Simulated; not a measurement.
Values are calculated unless marked as measured or tabulated.
Coulomb parameter of the 5f shell of the mendelevium ion Md3+ in the model configuration [Rn] 5f10.5 7p1.5, as a second difference U = [E(n + 1) + E(n - 1) - 2 E(n)] / (1)^2 with all orbitals relaxed. "Bare": the charge of the atom changes with n. "Screened": the 7p shell takes up the change at fixed total charge, which measures U(5f,5f) + U(7p,7p) - 2 U(5f,7p). Level of theory: scalar-relativistic Kohn-Sham, PBE, spin-unpolarised, spherical densities, point nucleus (a radial shooting solver on a logarithmic mesh with Libxc functionals). Estimate both.

Answer. U(bare) = 16.996 eV, U(screened by 7p) = 6.919 eV, against the Slater integral F0(5f,5f) = 25.038 eV with frozen orbitals.

Timing: 5 timed runs behind this took 0.21 to 0.23 s of wall time each (median 0.22 s), on one thread (processor not recorded).
